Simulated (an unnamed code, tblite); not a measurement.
Forces on Al(CH2SiH3)3 (C3H15AlSi3) at its PBE0-D4/def2-SVP geometry. Total charge 0; singlet.

The xTB rows come from tblite. B3LYP takes the VWN-RPA correlation.

GFN1-xTB (tblite), largest force 1.03 eV/Å:

```xyz
22
positions Å, forces eV/Å
Al    0.216    0.021    0.278    0.036   -0.007    0.018
C     0.731   -1.821   -0.131    0.082   -0.904   -0.431
Si   -0.156   -2.543   -1.616   -0.372   -0.110   -0.479
H     1.814   -1.849   -0.352    0.041    0.060    0.234
H     0.548   -2.475    0.739    0.161    0.112    0.121
H    -1.640   -2.524   -1.405    0.540   -0.061   -0.138
H     0.132   -1.724   -2.837   -0.125   -0.359    0.401
H     0.246   -3.956   -1.907   -0.173    0.605    0.121
C     0.870    1.472   -0.860    0.562    0.762   -0.381
Si    2.494    2.214   -0.298    0.536    0.145    0.296
H     1.006    1.097   -1.890   -0.234   -0.033   -0.013
H     0.119    2.282   -0.892   -0.152   -0.142   -0.109
H     2.365    2.767    1.090    0.102   -0.162   -0.514
H     3.562    1.162   -0.257   -0.340    0.434   -0.016
H     2.977    3.320   -1.185   -0.204   -0.470    0.379
C    -0.975    0.419    1.776   -0.843    0.132    0.573
Si   -2.796    0.273    1.356   -0.538   -0.077   -0.274
H    -0.769   -0.268    2.616    0.224    0.099    0.023
H    -0.789    1.449    2.129    0.216   -0.069    0.070
H    -3.137    1.165    0.200    0.052   -0.322    0.428
H    -3.128   -1.129    0.949    0.049    0.529    0.179
H    -3.691    0.646    2.497    0.379   -0.162   -0.486
```

GFN2-xTB (tblite), largest force 1.07 eV/Å:

```
Al -0.011 -0.006 0.004
C 0.448 -0.368 0.271
Si -0.573 -0.308 -0.830
H -0.162 -0.106 0.149
H 0.156 0.056 -0.145
H 0.465 -0.012 -0.042
H -0.068 -0.266 0.361
H -0.088 0.424 0.111
C -0.279 0.242 -0.530
Si 0.929 0.364 0.385
H -0.107 0.176 0.127
H 0.129 -0.137 -0.147
H 0.025 -0.160 -0.427
H -0.331 0.317 -0.027
H -0.175 -0.337 0.248
C 0.124 0.157 0.607
Si -0.986 -0.135 -0.347
H -0.017 0.237 -0.039
H 0.001 -0.211 0.075
H 0.116 -0.247 0.359
H 0.108 0.427 0.151
H 0.295 -0.106 -0.315
```

B3LYP-D4/def2-TZVP (unnamed code), largest force 0.31 eV/Å:

```
Al 0.011 -0.001 0.009
C 0.152 -0.177 0.072
Si -0.076 -0.064 -0.123
H -0.288 0.000 0.076
H 0.067 0.181 -0.236
H 0.232 0.003 -0.024
H -0.039 -0.122 0.189
H -0.061 0.210 0.042
C -0.061 0.128 -0.206
Si 0.131 0.063 0.040
H -0.053 0.112 0.280
H 0.201 -0.226 -0.007
H 0.011 -0.085 -0.206
H -0.164 0.151 -0.008
H -0.069 -0.163 0.131
C -0.004 0.066 0.239
Si -0.152 -0.017 -0.032
H -0.046 0.201 -0.222
H -0.041 -0.287 -0.082
H 0.060 -0.128 0.171
H 0.060 0.210 0.066
H 0.130 -0.054 -0.168
```

Wall time with 22 atoms in the input: B3LYP-D4/def2-TZVP single point in the unnamed code, 16 s on 4 threads, on Arm Neoverse V2. The hosts were shared with other jobs. The unnamed code was a development build.
